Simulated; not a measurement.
The same ligand exchange along the group B, Ga, In.

Computed with an electronic-structure code on PBE0-D4/def2-TZVP structures; ΔE is electronic, products minus reactants. CCSD(T)/CBS adds triple-zeta CCSD(T) − MP2 to the extrapolated MP2 energy (def2 sets, frozen cores). This one scheme is used for every species. Functionals use def2-TZVPP. B3LYP here is the variant with VWN-RPA as its local correlation; programs differ in this. Elements past krypton have def2 core potentials. For Ga, In outer-core shells are correlated without core-valence functions, which leaves a few kJ/mol of doubt a bond. Scalar relativity is left out up to krypton. One conformer a species, not always the lowest.

```csv
reaction,ωB97M-V (kJ/mol),r2SCAN-D4 (kJ/mol),B3LYP-D4 (kJ/mol),MP2/CBS(def2) (kJ/mol),CCSD(T)/CBS(def2) (kJ/mol)
`COB(C)N` + H₂S → `COB(C)S` + NH₃,33,27,33,24,28
`C[O][Ga]([CH3])[NH2]` + H₂S → `C[O][Ga]([CH3])[SH]` + NH₃,-55,-60,-56,-55,-53
`C[O][In]([CH3])[NH2]` + H₂S → `C[O][In]([CH3])[SH]` + NH₃,-85,-90,-86,-85,-83
```

Largest T1 diagnostic: 0.015, for `C[O][In]([CH3])[SH]`.

Wall times of runs on species here: PBE0-D4/def2-TZVP vibrational analysis (7 runs), 2.9 s to 3.4 min each. They ran on 2 to 4 threads of AMD EPYC 7R13 or AMD EPYC 9B14 (where recorded), plus one NVIDIA H100 GPU for 4 of the runs. Some shared hosts and GPUs; development build.
